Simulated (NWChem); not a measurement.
```json
[
 {"": "A", "SMILES": "[NH2][Sn][NH2]", "formula": "SnN2H4, singlet", "geometry optimised at": "PBE0/def2-SVP"},
 {"": "B", "SMILES": "[F][Sn][I]", "formula": "SnIF, singlet", "geometry optimised at": "PBE0/def2-SVP"},
 {"": "C", "SMILES": "[NH2][Ge][NH2]", "formula": "GeN2H4, singlet", "geometry optimised at": "PBE0/def2-SVP"},
 {"": "D", "SMILES": "[F][SnH]", "formula": "SnHF, singlet", "geometry optimised at": "PBE0/def2-SVP"}
]
```

Rank by static isotropic polarisability, lowest first, as NWChem gives it at CAM-B3LYP/def2-SVPD; def2 core potentials past Kr. Flexible species stand in one conformer each, which need not be the lowest.

D (42.1 bohr³), C (51.1 bohr³), A (61.1 bohr³), B (78.6 bohr³)
